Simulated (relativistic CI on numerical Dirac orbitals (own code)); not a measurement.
One change at a time: No LXII

Base calculation: Dirac-Coulomb-Breit CI, separate exchange-only KLI orbitals for each configuration, model QED, unscaled Slater integrals.

Configurations in the expansion (outside the closed core [Ar] 3d10): 4s2 4p6 4d5, 4s2 4p6 4d4 4f, 4s2 4p5 4d6, 4s 4p6 4d5 4f, 4p6 4d7, 4p5 4d8, 4s2 4p6 4d3 5s2, 4s2 4p6 4d2 4f 5s2, 4s 4p6 4d3 4f 5s2. Double excitations out of closed p, d and f shells are left out; levels of such configurations are missing from the list, as are those of other unlisted configurations, and high levels can miss mixing partners.

Variants: (1) configuration mixing switched off. Shifts of the energy above 4s2 4p6 4d5 2D_5/2, in cm⁻¹, for the lowest level and the first level of each name with at least 55 % of one term (blank where a level changes its place among those of its configuration and J or its character, or is not in the variant):

```tsv
Level	Base	Δ(1)
4s2 4p6 4d5 2D_5/2	0	0
4s2 4p6 4d5 2D_3/2	954917	+514
4s2 4p6 4d5 4G_9/2	1544341	-572
4s2 4p6 4d5 2I_13/2	1564984	-576
4s2 4p6 4d5 4D_1/2	1568500	-568
4s2 4p6 4d5 2G_7/2	1625065	-576
4s2 4p6 4d5 4F_5/2	1632194	+56
4s2 4p6 4d5 2P_3/2	1790846	+124
```

At this charge energies of transitions that change n are usually good to better than 1 %, and those within a shell (Δn = 0) to a few per cent.

Ionisation energy from the two ground configurations alone: base 4044.95 eV. The NIST ASD value (theoretical) is 4045 eV.

LS names give the leading component of a level, which can be under half, so a name can repeat, a term be missing and a line seem to break the LS rules.

Run times: of two timed runs behind this, the shorter took 1.5 s of wall time and the longer 1.6 s, on one thread of AMD EPYC 7R43 (Zen 3). The hosts were shared with other jobs.
